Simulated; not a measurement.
Program: an electronic-structure code. Geometries: PBE0-D4/def2-TZVP. ΔE: electronic, gas phase. CCSD(T)/CBS adds triple-zeta CCSD(T) − MP2 to the extrapolated MP2 energy (def2 sets, frozen cores). This one scheme is used for every species. Functionals use def2-TZVPP. B3LYP here is the variant with VWN-RPA as its local correlation; programs differ in this. One conformer a species, not always the lowest.

Reaction (ligand exchange at the Si–C bond): `C[SiH2]C(O)O` + `C[NH][AlH2]` → `C[SiH2][N](C)[AlH2]` + `OCO`

(1) Is it downhill or uphill in electronic energy at CCSD(T)/CBS, and by how much? (An estimate is asked.)

(2) What do these levels give: PBE0-D4, ωB97X-V, ωB97M-V, PBE, r2SCAN, B3LYP, HF/def2-TZVPP, MP2/def2-TZVPP, CCSD/def2-TZVPP, HF/def2-QZVPP, HF/CBS(def2), CCSD/CBS(def2)? (Estimate.)

Largest T1 diagnostic among the species: 0.012.

Results:

(1) Computed: Downhill: ΔE = -81.5 kJ/mol.

(2) The calculation gave: PBE0-D4 -75.9, ωB97X-V -76.7, ωB97M-V -77.4, PBE -65.3, r2SCAN -75.0, B3LYP -71.7, HF/def2-TZVPP -86.7, MP2/def2-TZVPP -87.2, CCSD/def2-TZVPP -82.8, HF/def2-QZVPP -87.7, HF/CBS(def2) -87.9, CCSD/CBS(def2) -81.8 kJ/mol.

The D4 term adds −6.0 kJ/mol with B3LYP and −3.4 kJ/mol with PBE0; it sums over pairs of atoms, weighted by their polarisabilities, and B3LYP, whose exchange is more repulsive, gets the larger term. From PBE to PBE0 (25 % exact exchange), in def2-TZVPP and without D4, ΔE moves by −7.2 kJ/mol.

Wall-clock times of runs on species here (7 to 15 atoms): PBE0-D4/def2-TZVPP single point (4 runs), 1 to 4.1 s each on 2 to 4 threads; PBE0-D4/def2-TZVP vibrational analysis, 86 s on 2 threads. They ran on various AMD EPYC, Arm Neoverse and Intel Xeon processors (where recorded). Some hosts were shared, so the times are rough. The program was a development build.
